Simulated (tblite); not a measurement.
Parent: `[CH3:1][NH:2][SiH2:3][c:4]1[cH:5][cH:6][cH:7][cH:8][n:9]1` with C1–N2–Si3–C4 174°, N2–Si3–C4–C5 -27°, C6H10N2Si.

Computed geometry: GFN2-xTB, gas phase. One conformer each, not checked by frequencies here.

```csv
coordinate of the parent,value
C1–N2,1.444 Å
N2–Si3,1.722 Å
Si3–C4,1.889 Å
C4–C5,1.392 Å
C5–C6,1.384 Å
C6–C7,1.386 Å
C7–C8,1.387 Å
C8–N9,1.320 Å
C4–N9,1.330 Å
C1–N2–Si3,122.3°
N2–Si3–C4,105.5°
Si3–C4–C5,124.2°
Si3–C4–N9,114.5°
C5–C4–N9,121.3°
C4–C5–C6,119.6°
C5–C6–C7,118.6°
C6–C7–C8,117.9°
C7–C8–N9,123.6°
C4–N9–C8,119.2°
```

Question: How does the shared frame change in `[CH3:1][NH:2][SiH2:3][SiH2:4][c:5]1[cH:6][cH:7][cH:8][cH:9][n:10]1` with C1–N2–Si3–Si4 175°, N2–Si3–Si4–C5 -175°, Si3–Si4–C5–C6 180°, C6H12N2Si2? Atoms pair as Si3 = Si4, C4 = C5, C5 = C6, C6 = C7, C7 = C8, C8 = C9, N9 = N10 (parent first).

Answer: 
```json
{"parent": "Si3–C4", "relative": "Si4–C5", "value in the relative": "1.890 Å", "change": "+0.001"}
{"parent": "C4–C5", "relative": "C5–C6", "value in the relative": "1.390 Å", "change": "-0.002"}
{"parent": "C5–C6", "relative": "C6–C7", "value in the relative": "1.384 Å", "change": "0.000"}
{"parent": "C6–C7", "relative": "C7–C8", "value in the relative": "1.386 Å", "change": "0.000"}
{"parent": "C7–C8", "relative": "C8–C9", "value in the relative": "1.387 Å", "change": "0.000"}
{"parent": "C8–N9", "relative": "C9–N10", "value in the relative": "1.320 Å", "change": "0.000"}
{"parent": "C4–N9", "relative": "C5–N10", "value in the relative": "1.331 Å", "change": "+0.001"}
{"parent": "Si3–C4–C5", "relative": "Si4–C5–C6", "value in the relative": "124.7°", "change": "+0.5"}
{"parent": "Si3–C4–N9", "relative": "Si4–C5–N10", "value in the relative": "114.0°", "change": "-0.5"}
{"parent": "C5–C4–N9", "relative": "C6–C5–N10", "value in the relative": "121.3°", "change": "0.0"}
{"parent": "C4–C5–C6", "relative": "C5–C6–C7", "value in the relative": "119.6°", "change": "0.0"}
{"parent": "C5–C6–C7", "relative": "C6–C7–C8", "value in the relative": "118.6°", "change": "0.0"}
{"parent": "C6–C7–C8", "relative": "C7–C8–C9", "value in the relative": "118.0°", "change": "+0.1"}
{"parent": "C7–C8–N9", "relative": "C8–C9–N10", "value in the relative": "123.4°", "change": "-0.2"}
{"parent": "C4–N9–C8", "relative": "C5–N10–C9", "value in the relative": "119.2°", "change": "0.0"}
```

No shared bond changes by more than 0.004 Å. Bonds of the relative outside the shared frame: C1–N2 1.442, N2–Si3 1.725, Si3–Si4 2.297 Å. Point group C1 → C1.

Question: How does the shared frame change in `[CH3:1][CH2:2][NH:3][SiH2:4][c:5]1[cH:6][cH:7][cH:8][cH:9][n:10]1` with C1–C2–N3–Si4 -82°, C2–N3–Si4–C5 -179°, N3–Si4–C5–C6 72°, C7H12N2Si? Atoms pair as C1 = C2, N2 = N3, Si3 = Si4, C4 = C5, C5 = C6, C6 = C7, C7 = C8, C8 = C9, N9 = N10 (parent first).

Answer: 
```
   parent    relative  value in the relative  change
    C1–N2       C2–N3                1.445 Å  +0.001
   N2–Si3      N3–Si4                1.721 Å  -0.001
   Si3–C4      Si4–C5                1.889 Å   0.000
    C4–C5       C5–C6                1.392 Å   0.000
    C5–C6       C6–C7                1.384 Å   0.000
    C6–C7       C7–C8                1.386 Å   0.000
    C7–C8       C8–C9                1.387 Å   0.000
    C8–N9      C9–N10                1.320 Å   0.000
    C4–N9      C5–N10                1.330 Å   0.000
C1–N2–Si3   C2–N3–Si4                 122.7°    +0.4
N2–Si3–C4   N3–Si4–C5                 104.7°    -0.8
Si3–C4–C5   Si4–C5–C6                 123.1°    -1.1
Si3–C4–N9  Si4–C5–N10                 115.6°    +1.1
 C5–C4–N9   C6–C5–N10                 121.3°     0.0
 C4–C5–C6    C5–C6–C7                 119.6°     0.0
 C5–C6–C7    C6–C7–C8                 118.5°    -0.1
 C6–C7–C8    C7–C8–C9                 117.9°     0.0
 C7–C8–N9   C8–C9–N10                 123.5°    -0.1
 C4–N9–C8   C5–N10–C9                 119.1°    -0.1
```

No shared bond changes by more than 0.004 Å. Bonds of the relative outside the shared frame: C1–C2 1.527 Å. Point group C1 → C1.

Question: How does the shared frame change in `[CH3:1][NH:2][Si@H:3]([F:4])[c:5]1[cH:6][cH:7][cH:8][cH:9][n:10]1` with C1–N2–Si3–F4 -64°, N2–Si3–C5–C6 157°, C6H9FN2Si? Atoms pair as C1 = C1, N2 = N2, Si3 = Si3, C4 = C5, C5 = C6, C6 = C7, C7 = C8, C8 = C9, N9 = N10 (parent first).

Answer: 
| parent | relative | value in the relative | change |
| --- | --- | --- | --- |
| C1–N2 | C1–N2 | 1.444 Å | 0.000 |
| N2–Si3 | N2–Si3 | 1.702 Å | -0.020 |
| Si3–C4 | Si3–C5 | 1.884 Å | -0.005 |
| C4–C5 | C5–C6 | 1.391 Å | -0.001 |
| C5–C6 | C6–C7 | 1.384 Å | 0.000 |
| C6–C7 | C7–C8 | 1.385 Å | -0.001 |
| C7–C8 | C8–C9 | 1.387 Å | 0.000 |
| C8–N9 | C9–N10 | 1.320 Å | 0.000 |
| C4–N9 | C5–N10 | 1.333 Å | +0.003 |
| C1–N2–Si3 | C1–N2–Si3 | 125.2° | +2.9 |
| N2–Si3–C4 | N2–Si3–C5 | 105.7° | +0.2 |
| Si3–C4–C5 | Si3–C5–C6 | 122.2° | -2.0 |
| Si3–C4–N9 | Si3–C5–N10 | 116.4° | +1.9 |
| C5–C4–N9 | C6–C5–N10 | 121.4° | +0.1 |
| C4–C5–C6 | C5–C6–C7 | 119.5° | -0.1 |
| C5–C6–C7 | C6–C7–C8 | 118.6° | 0.0 |
| C6–C7–C8 | C7–C8–C9 | 117.9° | 0.0 |
| C7–C8–N9 | C8–C9–N10 | 123.6° | 0.0 |
| C4–N9–C8 | C5–N10–C9 | 119.0° | -0.2 |

Of the parent's bonds, N2–Si3 changes most (-0.020 Å). Bonds of the relative outside the shared frame: Si3–F4 1.620 Å. Point group C1 → C1.

Question: How does the shared frame change in `[CH3:1][NH:2][CH2:3][SiH2:4][c:5]1[cH:6][cH:7][cH:8][cH:9][n:10]1` with C1–N2–C3–Si4 -179°, N2–C3–Si4–C5 -179°, C3–Si4–C5–C6 143°, C7H12N2Si? Atoms pair as Si3 = Si4, C4 = C5, C5 = C6, C6 = C7, C7 = C8, C8 = C9, N9 = N10 (parent first).

Answer: 
```tsv
parent	relative	value in the relative	change
Si3–C4	Si4–C5	1.895 Å	+0.006
C4–C5	C5–C6	1.392 Å	0.000
C5–C6	C6–C7	1.384 Å	0.000
C6–C7	C7–C8	1.386 Å	0.000
C7–C8	C8–C9	1.387 Å	0.000
C8–N9	C9–N10	1.319 Å	-0.001
C4–N9	C5–N10	1.332 Å	+0.002
Si3–C4–C5	Si4–C5–C6	123.7°	-0.5
Si3–C4–N9	Si4–C5–N10	115.0°	+0.5
C5–C4–N9	C6–C5–N10	121.3°	0.0
C4–C5–C6	C5–C6–C7	119.5°	-0.1
C5–C6–C7	C6–C7–C8	118.6°	0.0
C6–C7–C8	C7–C8–C9	117.9°	0.0
C7–C8–N9	C8–C9–N10	123.5°	-0.1
C4–N9–C8	C5–N10–C9	119.2°	0.0
```

Of the parent's bonds, Si3–C4 changes most (+0.006 Å). Bonds of the relative outside the shared frame: C1–N2 1.449, N2–C3 1.454, C3–Si4 1.902 Å. Point group C1 → C1.

Question: How does the shared frame change in `[CH3:1][NH:2][Si@H:3]([PH2:4])[c:5]1[cH:6][cH:7][cH:8][cH:9][n:10]1` with C1–N2–Si3–P4 -52°, N2–Si3–P4–H 176° and 84°, N2–Si3–C5–C6 118°, C6H11N2PSi? Atoms pair as C1 = C1, N2 = N2, Si3 = Si3, C4 = C5, C5 = C6, C6 = C7, C7 = C8, C8 = C9, N9 = N10 (parent first).

Answer: 
| parent | relative | value in the relative | change |
| --- | --- | --- | --- |
| C1–N2 | C1–N2 | 1.444 Å | 0.000 |
| N2–Si3 | N2–Si3 | 1.717 Å | -0.005 |
| Si3–C4 | Si3–C5 | 1.891 Å | +0.002 |
| C4–C5 | C5–C6 | 1.389 Å | -0.003 |
| C5–C6 | C6–C7 | 1.384 Å | 0.000 |
| C6–C7 | C7–C8 | 1.386 Å | 0.000 |
| C7–C8 | C8–C9 | 1.387 Å | 0.000 |
| C8–N9 | C9–N10 | 1.320 Å | 0.000 |
| C4–N9 | C5–N10 | 1.330 Å | 0.000 |
| C1–N2–Si3 | C1–N2–Si3 | 124.5° | +2.2 |
| N2–Si3–C4 | N2–Si3–C5 | 104.7° | -0.8 |
| Si3–C4–C5 | Si3–C5–C6 | 123.0° | -1.2 |
| Si3–C4–N9 | Si3–C5–N10 | 115.3° | +0.8 |
| C5–C4–N9 | C6–C5–N10 | 121.7° | +0.4 |
| C4–C5–C6 | C5–C6–C7 | 119.5° | -0.1 |
| C5–C6–C7 | C6–C7–C8 | 118.4° | -0.2 |
| C6–C7–C8 | C7–C8–C9 | 118.0° | +0.1 |
| C7–C8–N9 | C8–C9–N10 | 123.6° | 0.0 |
| C4–N9–C8 | C5–N10–C9 | 118.8° | -0.4 |

Of the parent's bonds, N2–Si3 changes most (-0.005 Å). Bonds of the relative outside the shared frame: Si3–P4 2.249 Å. Point group C1 → C1.

Run times: 6 timed runs behind this (GFN2-xTB geometry optimisation; inputs of 19 to 22 atoms) needed 0.74 to 3.4 s of wall time each (median 1.7 s), on one thread of Arm Neoverse N1 or Arm Neoverse V1. The hosts were shared, so the times are rough.
